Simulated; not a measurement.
Two structures of CH7AlO2, closed shell, reached by relaxing down either side of one saddle point (PBE0-D4/def2-TZVP). Energies are electronic, without zero-point energy. Computed with an electronic-structure code (basis: def2-TZVPP and def2-QZVPP); correlated methods freeze the cores. Extrapolation: Hartree–Fock as exp(−7.88 √X), correlation as X^−2.97. First:

```xyz
11
angstrom
Al 0.2076 1.3498 -0.1316
H 1.7696 1.3222 0.0388
O -0.4399 1.3133 -1.6944
O -0.8599 1.5589 1.1723
H 1.2986 -1.6787 0.4033
C 0.2583 -1.7092 0.0814
H -1.3772 1.3837 -1.8681
H -0.5708 1.6529 2.0778
H -0.0862 -2.7429 0.0579
H 0.1680 -1.2926 -0.9243
H -0.3681 -1.1574 0.7870
```

Second:

Al1  (-0.439, 0.292, 0.027)
H2  (2.054, 0.578, -0.470)
O3  (-0.620, 1.128, -1.443)
O4  (-0.466, 1.081, 1.533)
H5  (2.091, 0.571, 0.279)
C6  (-0.342, -1.639, -0.009)
H7  (-0.725, 2.073, -1.530)
H8  (-0.561, 2.022, 1.660)
H9  (0.224, -2.025, 0.842)
H10  (0.126, -1.998, -0.929)
H11  (-1.341, -2.083, 0.040)
(Å)

Problem. Which bonds change from the first to the second?

Solution. AlH₃O₂ ([OH][AlH][OH]) + CH₄ → CH₅AlO₂ ([CH3][Al]([OH])[OH]) + H₂; bonds formed: Al1–C6, H2–H5; bonds broken: Al1–H2, H5–C6.

Problem. Give the saddle point's structure and its height above each. (To be estimated.)

Solution. Computed: 181.6 kJ/mol above the first and 156.3 kJ/mol above the second (CCSD(T) at an estimated basis limit (MP2 extrapolated from triple and quadruple zeta, plus CCSD(T) − MP2 in triple zeta)).
```xyz
11
angstrom
Al -0.0496 0.6256 -0.0298
H 1.6920 0.4916 0.0920
O -0.5080 1.1294 -1.5834
O -0.7182 1.1630 1.4338
H 1.1886 -0.4546 0.0539
C 0.0879 -1.4489 -0.0319
H -0.9905 1.9366 -1.7458
H -0.5213 1.9906 1.8641
H 0.6853 -2.1097 0.5998
H 0.0599 -1.8371 -1.0501
H -0.9261 -1.4866 0.3975
```

The T1 diagnostic stays at or below 0.012.

Labels in which every atom is bracketed show which atoms are joined, not bond orders.

For scale, one of the runs: CCSD(T)/def2-TZVPP, 233 basis functions, launched by `dft run in.yaml --threads 4 --pin off --events-out ev --progress --plain --max-ram 9574MiB`. Time: 74 s of wall clock on 4 CPU threads of an Arm Neoverse V1; the host was shared. Peak host memory: 4.2 GiB.
